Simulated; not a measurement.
Spin states of FeN, started linear. Each multiplicity (2, 4, 6, 8) was relaxed separately from this start (or a copy with other small noise):

```xyz
2

Fe     0.0015    -0.0179    -1.0035
N     -0.0015     0.0179     1.0035
```

Charge 0. Energies are electronic, without zero-point terms. Only these multiplicities were tried. The multiplicity alone is fixed; the spatial state is the one that the search reached.

Results with r2SCAN/def2-TZVP (unrestricted):

```tsv
state	ΔE (kcal/mol)	<S²>	point group	bonding	Hessian
doublet	8.2	1.80	C∞v	same bonds	minimum
quartet	0.0	4.14	C∞v	same bonds	minimum
sextet	0.4	8.82	C∞v	same bonds	minimum
octet	38.7	15.77	C∞v	same bonds	minimum
```

- doublet: Distances (Å): Fe1–N2 1.588.
- quartet: Distances (Å): Fe1–N2 1.576.
- sextet: Bond lengths (Å): Fe1–N2 1.602.
- octet: Bonds (Å): Fe1–N2 1.919.

doublet: <S²> is 1.80 against 0.75 for a pure state, so the energy is that of a mixture of spin states.
quartet: <S²> is 4.14 against 3.75 for a pure state, so the energy is that of a mixture of spin states.
